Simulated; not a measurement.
Starting geometry of a relaxation: C2H5Si (intended: SMILES [CH2][Si]C), positions of Si2 and C3 exchanged.

```xyz
8

C      1.7271    -0.2963     0.0999
Si    -1.3884     0.1234    -0.1140
C      0.1582    -0.2604     0.9490
H      2.5821    -0.7550     0.5769
H      2.0077     0.5595    -0.5022
H     -1.4471     1.1939    -0.3008
H     -1.3237    -0.3834    -1.0749
H     -2.3159    -0.1817     0.3661
```
Charge 0, spin multiplicity 2.

Calculation: PBE-D3(BJ)/def2-TZVP, unrestricted.

After 25 energy evaluations the energy has fallen by 265.3 kcal/mol and it keeps the bonding that the shown geometry already has, which is not the intended one. The end point (Cs): minimum.

Final geometry:
```xyz
8

C      1.7230    -0.1874     0.2669
Si    -1.3186     0.1118    -0.1968
C      0.4262    -0.2817     0.1189
H      2.3533    -1.0462     0.5406
H      2.2665     0.7611     0.1249
H     -1.5231     1.5622    -0.5313
H     -1.8058    -0.7109    -1.3453
H     -2.1216    -0.2090     1.0220
```

Another start of this set ends 9.39 kcal/mol lower at this level (the intended structure, SMILES [CH2][Si]C; Cs). At the end point <S²> = 0.76. Bonds are judged by distance (1.2 times the sum of covalent radii, 1.32 for bridging hydrogen, 1.5 where pieces are held stiffly; atoms across a flat four-ring of two O, N, S or halogen bridges, and doubly bridged s-block atoms, are not joined).
